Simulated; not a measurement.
Basis-set extrapolation for `C[SiH](F)[SiH2]F` (PBE0-D4/def2-TZVP geometry, frozen core). Multiplicity 1, RHF reference.

|  | def2-TZVPP | def2-QZVPP |
| --- | --- | --- |
| HF | -818.371698 | -818.401828 |
| MP2 correlation | -0.917878 | -0.997433 |
| CCSD(T) correlation | -0.992670 | not run |

Energies in hartree. Use E(X) = E(∞) + A·exp(−7.88·√X) for Hartree–Fock and E(X) = E(∞) + B·X^(−2.97) for correlation, with X = 3 and 4, and add CCSD(T) minus MP2 of the smaller set to the MP2 limit.

What is the CCSD(T) energy at the basis-set limit?

HF limit: -818.401828 + (-0.030130) × 0.13774 = -818.40598. MP2 limit: -0.997433 + (-0.079555) × 0.74074 = -1.05636. Higher-order term: -0.992670 − (-0.917878) = -0.07479. Total: -819.53713 hartree, 108.4 kcal/mol below CCSD(T)/def2-TZVPP.

Wall-clock times of runs on this molecule (11 atoms): PBE0-D4/def2-TZVPP single point, 1.6 s; CCSD(T)/def2-TZVPP single point, 39 s. They ran on 4 threads of Intel Xeon 6975P-C. The hosts were shared with other jobs. The program was a development build.
